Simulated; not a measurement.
Sb II, configuration [Kr] 4d10 5s2 5p1 6s1 (not the ground configuration).

All-electron calculation, non-relativistic Kohn-Sham, MS2 meta-GGA, spin-polarised, spherical densities, point nucleus; open shells are filled with parallel spins first (spin-orbit coupling, left out, can overturn this in heavy ions); meta-GGA in the generalised Kohn-Sham scheme; relativity is left out, which matters for an element this heavy. Program: a radial shooting solver on a logarithmic mesh with Libxc functionals.

Energy parts (hartree):
total: -6314.56378
kinetic: 6312.14589
electron-nucleus: -14982.77542
Hartree: 2521.12961
exchange-correlation: -165.06386

Orbitals (lengths in bohr, moments of r in powers of bohr; r(90%) holds 90 % of the orbital's charge):
orbital  occ.  eigenvalue (hartree)      <r^4>     <r^2>  r(90%)   <1/r>
1s up       1             -1073.614  3.574e-06  0.001188  0.0530   50.49
1s down     1             -1073.613  3.574e-06  0.001188  0.0530   50.49
2s up       1             -160.1675  0.0006400   0.01941   0.198   11.56
2s down     1             -160.1672  0.0006400   0.01941   0.198   11.56
2p up       3             -149.9182  0.0004196   0.01463   0.178   11.56
2p down     3             -149.9173  0.0004196   0.01463   0.178   11.56
3s up       1             -31.86048    0.02735    0.1343   0.503   4.194
3s down     1             -31.85965    0.02735    0.1342   0.503   4.194
3p up       3             -27.58677    0.02663    0.1294   0.501   4.107
3p down     3             -27.58556    0.02663    0.1294   0.501   4.107
3d up       5             -19.74508    0.02242    0.1106   0.480   3.964
3d down     5             -19.74381    0.02242    0.1106   0.480   3.964
4s up       1              -5.64198     0.8520    0.7597    1.18   1.670
4s down     1              -5.64149     0.8516    0.7600    1.18   1.669
4p up       3              -4.18827      1.113    0.8518    1.27   1.564
4p down     3              -4.18725      1.109    0.8511    1.26   1.564
4d up       5              -1.77432      2.637     1.221    1.57   1.303
4d down     5              -1.76895      2.574     1.210    1.56   1.306
5s up       1              -0.85187      44.32     5.422    3.17  0.5808
5s down     1              -0.81322      44.03     5.407    3.18  0.5830
5p up       1              -0.55907      91.61     7.592    3.80  0.4907
6s up       1              -0.23872       1415     31.87    7.54  0.2339

The highest occupied level is 6s up at -6.496 eV. The density falls to 0.001 e/bohr^3 at r = 4.97 bohr. Virial ratio -V/T = 2.00038. The spin density at the nucleus is 3.389 e/bohr^3 (1s -0.022, 2s 0.029, 3s 0.056, 4s 0.249, 5s -0.305, 6s 3.381).

Empty levels of this run are not shown, since the potential may be unsettled where no density lies.

Timing: the calculation behind this took 1.4 s on one thread (processor not recorded).
